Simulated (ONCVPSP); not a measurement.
**Pseudopotential generation for mendelevium (Md): ONCV, PBEsol, scalar-relativistic.**

The input file (ONCVPSP 4.0.1):

```
# ATOM AND REFERENCE CONFIGURATION
# atsym  z   nc   nv     iexc    psfile
  Md 101.00   13    4  -116133      upf
#
#   n    l    f
    1    0    2.00
    2    0    2.00
    2    1    6.00
    3    0    2.00
    3    1    6.00
    3    2   10.00
    4    0    2.00
    4    1    6.00
    4    2   10.00
    4    3   14.00
    5    0    2.00
    5    1    6.00
    5    2   10.00
    5    3   13.00
    6    0    2.00
    6    1    6.00
    7    0    1.75
#
# PSEUDOPOTENTIAL AND OPTIMIZATION
# lmax
    3
#
#   l,   rc,      ep,       ncon, nbas, qcut
    0    1.75    0.00    4    7    5.20
    1    2.60    0.00    3    7    4.20
    2    2.25    0.02    4    8    4.70
    3    1.10    0.00    4    8   12.70
#
# LOCAL POTENTIAL
# lloc, lpopt,  rc(5),   dvloc0
    4    5    1.10    4.00
#
# VANDERBILT-KLEINMAN-BYLANDER PROJECTORs
# l, nproj, debl
    0    2    1.60
    1    2    1.00
    2    2    1.70
    3    2    1.80
#
# MODEL CORE CHARGE
# icmod, fcfact, rcfact
    4    0.45    0.00
#
# LOG DERIVATIVE ANALYSIS
# epsh1, epsh2, depsh
   -4.00    5.00    0.02
#
# OUTPUT GRID
# rlmax, drl
    6.00    0.01
#
# TEST CONFIGURATIONS
# ncnf
    4
# nvcnf
#   n    l    f
    4
    5    3   13.00
    6    0    2.00
    6    1    6.00
    7    0    2.00
#
    4
    5    3   13.00
    6    0    2.00
    6    1    6.00
    7    0    1.00
#
    4
    5    3   13.00
    6    0    2.00
    6    1    6.00
    7    0    0.00
#
    4
    5    3   14.00
    6    0    2.00
    6    1    6.00
    7    0    0.00
#
```

Command:

```bash
oncvpsp.x < Md.dat > Md.out
```

The program printed (shortened: citation, most of the input echo, consistency checks and plot data are left out):

```
ONCVPSP  (Optimized Norm-Conservinng Vanderbilt PSeudopotential)
scalar-relativistic version 4.0.1

#   n    l    f        energy (Ha)
    1    0    2.00    -5.3892236E+03
    2    0    2.00    -1.0456400E+03
    2    1    6.00    -8.3395343E+02
    3    0    2.00    -2.7154810E+02
    3    1    6.00    -2.1410439E+02
    3    2   10.00    -1.7187347E+02
    4    0    2.00    -7.2749825E+01
    4    1    6.00    -5.4095180E+01
    4    2   10.00    -3.8006421E+01
    4    3   14.00    -2.1834925E+01
    5    0    2.00    -1.6792569E+01
    5    1    6.00    -1.0793104E+01
    5    2   10.00    -5.2571762E+00
    5    3   13.00    -2.5832041E-01
    6    0    2.00    -2.3422059E+00
    6    1    6.00    -9.9039744E-01
    7    0    1.75    -1.9974301E-01

Reference configufation results
  iterations    35
  all-electron total energy (Ha)   -3.56457141D+04

Begin loop to  construct optimized pseudo wave functions
and semi-local pseudopoentials for all angular momenta

Calculating optimized projector #   1

 for l=   0

    Fraction of norm inside rc  0.901926
    Optimizing pswf for qcut=   5.21 a_B^-1,  ecut=  13.56 Ha
    Residual kinetic energy error=  1.66D-03 Ha

    Energy error per electron        Cutoff
         Ha          eV             Ha
         0.01000     0.27211       10.68
         0.00100     0.02721       18.43
         0.00010     0.00272       39.35
         0.00001     0.00027       56.05

Calculating optimized projector #   2

 for l=   0

    Fraction of norm inside rc  0.040223
    Optimizing pswf for qcut=   5.21 a_B^-1,  ecut=  13.56 Ha
    Residual kinetic energy error=  5.60D-04 Ha

    Energy error per electron        Cutoff
         Ha          eV             Ha
         0.01000     0.27211        8.19
         0.00100     0.02721       12.65
         0.00010     0.00272       24.05
         0.00001     0.00027       45.80

   Wellstate for l =  1  n =  7
     eigenvalue =   0.0096
     asymptotic potential =   0.5096
     half-point radius =  7.0148

Calculating optimized projector #   1

 for l=   1

    Fraction of norm inside rc  0.948920
    Optimizing pswf for qcut=   4.20 a_B^-1,  ecut=   8.82 Ha
    Residual kinetic energy error=  1.17D-05 Ha

    Energy error per electron        Cutoff
         Ha          eV             Ha
         0.01000     0.27211        5.12
         0.00100     0.02721        6.62
         0.00010     0.00272        7.79
         0.00001     0.00027        9.81

Calculating optimized projector #   2

 for l=   1

    Fraction of norm inside rc  0.076291
    Optimizing pswf for qcut=   4.20 a_B^-1,  ecut=   8.82 Ha
    Residual kinetic energy error=  2.70D-06 Ha

    Energy error per electron        Cutoff
         Ha          eV             Ha
         0.01000     0.27211        3.93
         0.00100     0.02721        5.62
         0.00010     0.00272        6.93
         0.00001     0.00027        8.20

WARNING wellstate: moderately localized bound state found for n= 6 l=  2
WARNING scattering state with energy  0.05000000
WARNING will be used for the first projector

   Wellstate for l =  2  n =  7
     eigenvalue =   0.0500
     asymptotic potential =   0.5500
     half-point radius = 21.7700

   Wellstate for l =  2  n =  8
     eigenvalue =   1.7500
     asymptotic potential =   2.2500
     half-point radius =  4.6274

Calculating optimized projector #   1

 for l=   2

    Fraction of norm inside rc  0.068259
    Optimizing pswf for qcut=   4.70 a_B^-1,  ecut=  11.05 Ha
    Residual kinetic energy error=  1.19D-06 Ha

    Energy error per electron        Cutoff
         Ha          eV             Ha
         0.01000     0.27211        3.25
         0.00100     0.02721        5.36
         0.00010     0.00272        7.09
         0.00001     0.00027        8.69

Calculating optimized projector #   2

 for l=   2

    Fraction of norm inside rc  0.127186
    Optimizing pswf for qcut=   4.70 a_B^-1,  ecut=  11.05 Ha
    Residual kinetic energy error=  7.62D-05 Ha

    Energy error per electron        Cutoff
         Ha          eV             Ha
         0.01000     0.27211        5.86
         0.00100     0.02721        7.76
         0.00010     0.00272        9.92
         0.00001     0.00027       32.93

   Wellstate for l =  3  n =  6
     eigenvalue =   1.5417
     asymptotic potential =   2.0417
     half-point radius =  2.8057

Calculating optimized projector #   1

 for l=   3

    Fraction of norm inside rc  0.610661
    Optimizing pswf for qcut=  12.68 a_B^-1,  ecut=  80.44 Ha
    Residual kinetic energy error=  2.79D-04 Ha

    Energy error per electron        Cutoff
         Ha          eV             Ha
         0.01000     0.27211       63.63
         0.00100     0.02721       74.34
         0.00010     0.00272      132.23
         0.00001     0.00027      223.62

Calculating optimized projector #   2

 for l=   3

    Fraction of norm inside rc  0.090246
    Optimizing pswf for qcut=  12.68 a_B^-1,  ecut=  80.44 Ha
    Residual kinetic energy error=  1.12D-04 Ha

    Energy error per electron        Cutoff
         Ha          eV             Ha
         0.01000     0.27211       57.99
         0.00100     0.02721       70.69
         0.00010     0.00272       81.25
         0.00001     0.00027      137.70

Construct Vanderbilt / Kleinmman-Bylander projectors

B matrix Hermiticity error, ll=   0
   1   2    2.6650E-04

  Orthonormal projector coefficients  1.5572E+01  2.4700E+00

B matrix Hermiticity error, ll=   1
   1   2    8.3849E-05

  Orthonormal projector coefficients  8.8090E+00  7.2026E-01

B matrix Hermiticity error, ll=   2
   1   2    5.2334E-05

  Orthonormal projector coefficients  6.4974E+00  5.6060E-01

B matrix Hermiticity error, ll=   3
   1   2    4.8451E-04

  Orthonormal projector coefficients -1.0248E+01 -3.5331E+00

Model core correction analysis
  based on d2Exc/dn_idn_j

d2excae - all-electron derivatives

   -1.509595D-02   -1.410229D-02   -1.019883D-02   -1.800455D-03
   -1.410218D-02   -2.061347D-02   -1.606152D-02   -1.177778D-03
   -1.019869D-02   -1.606146D-02   -1.892657D-02   -3.777155D-03
   -1.799960D-03   -1.177582D-03   -3.775944D-03   -3.021641D-02

d2excps - pseudofunction derivatives with no core correction

   -2.576809D-02   -2.097934D-02   -1.411819D-02   -2.278236D-03
   -2.097937D-02   -2.233097D-02   -1.719226D-02   -1.314501D-03
   -1.411814D-02   -1.719224D-02   -1.847591D-02   -3.915295D-03
   -2.277754D-03   -1.314266D-03   -3.914083D-03   -3.022879D-02

rms 2nd derivative error    3.916712E-03

rmatch, rhocmatch    0.8709   24.0986

Coarse scan for minimum error
  matrix elements: rms 2nd-derivative errors (mHa)
  column index : amplitude prefactor to rhocmatch
  row index : scale prefactor to rmatch

         1.500  2.000  2.500  3.000  3.500  4.000  4.500  5.000  5.500  6.000

  1.0    3.386  3.249  3.129  3.025  2.932  2.849  2.773  2.702  2.636  2.574
  1.1    3.184  2.999  2.838  2.696  2.568  2.452  2.346  2.247  2.155  2.069
  1.2    2.946  2.708  2.501  2.317  2.154  2.006  1.872  1.750  1.639  1.537
  1.3    2.681  2.389  2.138  1.921  1.733  1.571  1.432  1.315  1.219  1.144
  1.4    2.403  2.068  1.795  1.576  1.410  1.292  1.222  1.193  1.201  1.237
  1.5    2.138  1.797  1.558  1.417  1.364  1.384  1.455  1.560  1.683  1.815
  1.6    1.928  1.650  1.538  1.560  1.672  1.832  2.014  2.204  2.392  2.576
  1.7    1.822  1.696  1.771  1.959  2.196  2.445  2.693  2.930  3.155  3.367
  1.8    1.854  1.929  2.175  2.482  2.797  3.101  3.387  3.652  3.898  4.126
  1.9    2.021  2.285  2.656  3.039  3.403  3.739  4.047  4.327  4.583  4.818

Nelder-Mead iteration
 converged in  36 steps
amplitude prefactor, scale prefactor
   45.9092    1.0217

Optimized Teter model core charge

d2excps - pseudofunction derivatives with core correction

   -1.446840D-02   -1.486649D-02   -1.159296D-02   -1.773968D-03
   -1.486638D-02   -1.881076D-02   -1.581491D-02   -1.012535D-03
   -1.159284D-02   -1.581488D-02   -1.794454D-02   -3.792792D-03
   -1.773472D-03   -1.012336D-03   -3.791580D-03   -3.020362D-02

rms 2nd derivative error    7.842784E-04

Pseudoatom total energy -184.773264

Diagnostic tests using Vanderbilt-Kleinman-Bylander pseudopotentials
  1 or more projectors used as specified by nproj input data

   l    rcore       rmatch      e in        delta e   norm test  slope test

   0   1.7536198   1.8068635  -2.3422059   0.0000204   1.0004479   1.0004547
   0   1.7536198   1.8068635  -0.1997430   0.0000038   1.0000504   1.0000406

   1   2.6025685   2.6815882  -0.9903974  -0.0000053   1.0001018   1.0000965
   1   2.6025685   2.6815882   0.0096026   0.0000324   1.0001790   1.0001790

   2   2.2545021   2.3229536   0.0500000   0.0000020   1.0000835   1.0000835
   2   2.2545021   2.3229536   1.7500000   0.0000073   1.0002967   1.0002967

   3   1.1063459   1.1399370  -0.2583204   0.0000285   1.0003067   1.0002564
   3   1.1063459   1.1399370   1.5416796  -0.0000429   1.0006882   1.0006882

 Testing for bound ghosts
   n   l    E NL Schr. Eq   E Basis Diag.   E Cutoff

       0                       -2.686124     61.76  WARNING - GHOST(-)
   1   0       -2.342185       -2.342180     61.76
   2   0       -0.199739       -0.125401     61.76

   2   1       -0.990403       -0.990356     33.14

   3   2       -0.061587       -0.043417     67.62

   4   3       -0.258292       -0.248613    317.35

 Testing for highly-localized positive-energy ghosts
       l    <radius>/rc     E Basis Diag.   E Cutoff

       1        0.322580        1.518362     33.14  WARNING - GHOST(+)

       2        0.826798        5.528525     67.62  WARNING - GHOST(+)

Test configuration 0

   n   l     f        eae           eps        diff
   1   0  2.0000-5389.22357792
   2   0  2.0000-1045.63998076
   2   1  6.0000 -833.95342722
   3   0  2.0000 -271.54809605
   3   1  6.0000 -214.10438885
   3   2 10.0000 -171.87346783
   4   0  2.0000  -72.74982486
   4   1  6.0000  -54.09518024
   4   2 10.0000  -38.00642136
   4   3 14.0000  -21.83492528
   5   0  2.0000  -16.79256944
   5   1  6.0000  -10.79310374
   5   2 10.0000   -5.25717615
   5   3 13.0000   -0.25832041   -0.25829196    2.85D-05
   6   0  2.0000   -2.34220585   -2.34218543    2.04D-05
   6   1  6.0000   -0.99039744   -0.99040272   -5.27D-06
   7   0  1.7500   -0.19974301   -0.19973920    3.80D-06

    Total energies and differences
      AE_ref= -3.56457141D+04  AE_tst= -3.56457141D+04  dif=  0.00D+00
      PS_ref= -1.84773264D+02  PS_tst= -1.84773264D+02  dif= -2.16D-12
      PSP excitation error=  2.16D-12

Test configuration 1

   n   l     f        eae           eps        diff
   1   0  2.0000-5389.16414279
   2   0  2.0000-1045.58071343
   2   1  6.0000 -833.89415916
   3   0  2.0000 -271.48897643
   3   1  6.0000 -214.04527071
   3   2 10.0000 -171.81434612
   4   0  2.0000  -72.69068149
   4   1  6.0000  -54.03603249
   4   2 10.0000  -37.94727468
   4   3 14.0000  -21.77579476
   5   0  2.0000  -16.73339994
   5   1  6.0000  -10.73389393
   5   2 10.0000   -5.19789479
   5   3 13.0000   -0.19889221   -0.19884368    4.85D-05
   6   0  2.0000   -2.28245077   -2.28244993    8.46D-07
   6   1  6.0000   -0.93070178   -0.93074166   -3.99D-05
   7   0  2.0000   -0.15124821   -0.15124517    3.04D-06

    Total energies and differences
      AE_ref= -3.56457141D+04  AE_tst= -3.56457579D+04  dif= -4.38D-02
      PS_ref= -1.84773264D+02  PS_tst= -1.84817096D+02  dif= -4.38D-02
      PSP excitation error=  3.25D-05

Test configuration 2

   n   l     f        eae           eps        diff
   1   0  2.0000-5389.41942083
   2   0  2.0000-1045.83509927
   2   1  6.0000 -834.14854693
   3   0  2.0000 -271.74258892
   3   1  6.0000 -214.29887466
   3   2 10.0000 -172.06796866
   4   0  2.0000  -72.94441055
   4   1  6.0000  -54.28978226
   4   2 10.0000  -38.20101785
   4   3 14.0000  -22.02945444
   5   0  2.0000  -16.98724116
   5   1  6.0000  -10.98793234
   5   2 10.0000   -5.45228056
   5   3 13.0000   -0.45386810   -0.45392430   -5.62D-05
   6   0  2.0000   -2.53906732   -2.53896921    9.81D-05
   6   1  6.0000   -1.18662406   -1.18648479    1.39D-04
   7   0  1.0000   -0.35522248   -0.35521639    6.09D-06

    Total energies and differences
      AE_ref= -3.56457141D+04  AE_tst= -3.56455070D+04  dif=  2.07D-01
      PS_ref= -1.84773264D+02  PS_tst= -1.84565981D+02  dif=  2.07D-01
      PSP excitation error= -1.57D-04

Test configuration 3

   n   l     f        eae           eps        diff
   1   0  2.0000-5389.71435018
   2   0  2.0000-1046.12853337
   2   1  6.0000 -834.44197836
   3   0  2.0000 -272.03475657
   3   1  6.0000 -214.59102695
   3   2 10.0000 -172.36015131
   4   0  2.0000  -73.23675988
   4   1  6.0000  -54.58216133
   4   2 10.0000  -38.49338412
   4   3 14.0000  -22.32168569
   5   0  2.0000  -17.27972907
   5   1  6.0000  -11.28071358
   5   2 10.0000   -5.74556793
   5   3 13.0000   -0.74757159   -0.74780121   -2.30D-04
   6   0  2.0000   -2.83526908   -2.83502299    2.46D-04
   6   1  6.0000   -1.48024956   -1.47981461    4.35D-04

    Total energies and differences
      AE_ref= -3.56457141D+04  AE_tst= -3.56450407D+04  dif=  6.73D-01
      PS_ref= -1.84773264D+02  PS_tst= -1.84099368D+02  dif=  6.74D-01
      PSP excitation error= -4.93D-04

Test configuration 4

   n   l     f        eae           eps        diff
   1   0  2.0000-5389.20131320
   2   0  2.0000-1045.60863292
   2   1  6.0000 -833.92230031
   3   0  2.0000 -271.50791010
   3   1  6.0000 -214.06410097
   3   2 10.0000 -171.83343224
   4   0  2.0000  -72.70994742
   4   1  6.0000  -54.05544965
   4   2 10.0000  -37.96659569
   4   3 14.0000  -21.79424798
   5   0  2.0000  -16.75290442
   5   1  6.0000  -10.75583246
   5   2 10.0000   -5.22502328
   5   3 14.0000   -0.25591538   -0.25695918   -1.04D-03
   6   0  2.0000   -2.35166999   -2.35039949    1.27D-03
   6   1  6.0000   -1.03342690   -1.03149011    1.94D-03

    Total energies and differences
      AE_ref= -3.56457141D+04  AE_tst= -3.56455360D+04  dif=  1.78D-01
      PS_ref= -1.84773264D+02  PS_tst= -1.84593893D+02  dif=  1.79D-01
      PSP excitation error= -1.30D-03
```

Note: ghosts flagged at negative energy: s at -73.1 eV; GHOST(+) flagged for p at 41.3 eV, d at 150.4 eV. A true bound ghost makes a file unfit for plane-wave use.

The run took about 25 s on one core of a shared server CPU.
